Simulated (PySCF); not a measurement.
What does the PBE0-D3(BJ)/def2-SVP structure of `[CH2-]S(=O)(=O)CCCCC` look like in three dimensions? (Charge -1.)

```xyz
22
C6H13O2S angstrom
C     -4.314    0.357   -0.015
S     -2.926   -0.544   -0.012
O     -2.757   -1.273    1.271
O     -2.772   -1.306   -1.278
C     -1.386    0.483   -0.036
C     -0.151   -0.392   -0.015
C      1.171    0.361   -0.061
C      2.390   -0.551   -0.020
C      3.716    0.191   -0.076
H     -4.502    0.873   -0.962
H     -4.489    0.901    0.918
H     -1.439    1.146    0.844
H     -1.441    1.101   -0.948
H     -0.225   -1.086   -0.870
H     -0.205   -1.019    0.891
H      1.213    0.983   -0.975
H      1.223    1.074    0.785
H      2.328   -1.267   -0.858
H      2.345   -1.166    0.896
H      3.800    0.788   -1.000
H      4.577   -0.496   -0.045
H      3.818    0.890    0.771
```

Orientation and origin are arbitrary. Atoms count from 1 in this order. S2 (sulfonyl sulfur) is distorted tetrahedral (angles from 100.8° to 118.2°). C1 (carbon bonded to S and 2 H) is pyramidal (angles 118.4°, 113.8° and 113.8°, sum 345.9°, 0.27 Å off the plane of its three neighbours). The 2 C–S bonds span 1.655 Å (C1–S2, drawn single in one of several resonance forms) to 1.851 Å (S2–C5, drawn single), a spread of 0.196 Å. Of the pairs four or more bonds apart, O4···H14 is among the closest relative to their van der Waals radii: 2.59 Å, 95 % of the sum of Bondi's values.

Bonds between heavy atoms (Å): C1–S2 1.655, S2=O3 1.486, S2=O4 1.486, S2–C5 1.851, C5–C6 1.514, C6–C7 1.522, C7–C8 1.523, C8–C9 1.521.

Level of theory: PBE0-D3(BJ)/def2-SVP geometry optimisation, gas phase (PySCF).

Point group: near Cs, missed by 0.08 Å at most; the miss may be what the optimiser left on a soft mode. Whether it is a minimum is left open (no frequencies). The geometry's basis has no diffuse functions, a weakness for an anion. Torsions: H–C1–S2–O3 -177° and 43°, C1–S2–C5–C6 179°, S2–C5–C6–C7 179°, C5–C6–C7–C8 179°, C6–C7–C8–C9 180°.

One conformer stands for the species.

Cost: the PBE0-D3(BJ)/def2-SVP geometry optimisation behind this (22 atoms in its input) took 2.4 min (wall time) on one thread of Arm Neoverse V2, with a peak memory of 0.86 GiB. The host was shared with other jobs.
